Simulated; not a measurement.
All-electron atom: Lv in [Rn] 5f14 6d10 7s2 7p3.75 7d0.25 (fractional occupations, a model configuration). Method: Dirac Kohn-Sham, LDA (Slater exchange, Perdew-Wang correlation), spin-unpolarised, spherical densities, point nucleus; open shells are shared between the two j in proportion to 2j + 1; computed with a radial shooting solver on a logarithmic mesh with Libxc functionals.

Normalised radial functions P(r) = r R(r) (large component), r in bohr:

r,7p1/2
0.000919,0.0221
0.001338,0.0280
0.001949,0.0358
0.002862,0.0464
0.004168,0.0599
0.006071,0.0761
0.008842,0.0928
0.01288,0.1026
0.01876,0.0911
0.02732,0.0397
0.03979,-0.0536
0.05795,-0.1335
0.08508,-0.0821
0.1239,0.1118
0.1805,0.1656
0.2628,-0.1180
0.3828,-0.2287
0.5575,0.1959
0.812,0.3463
1.183,-0.2177
1.723,-0.7261
2.529,-0.6603
3.683,-0.3198
5.364,-0.0828
7.813,-0.0095
11.38,-0.0004
16.57,0.0000
24.14,0.0000
35.16,0.0000
51.2,0.0000

7p1/2: eigenvalue -12.084 eV, 5 radial nodes at r = 0.0325, 0.101, 0.231, 0.481, 1.05 bohr, <r> = 2.32 bohr, 90 % of the charge inside 3.41 bohr.

Cost: the calculation behind this took 0.4 s on one thread (processor not recorded).
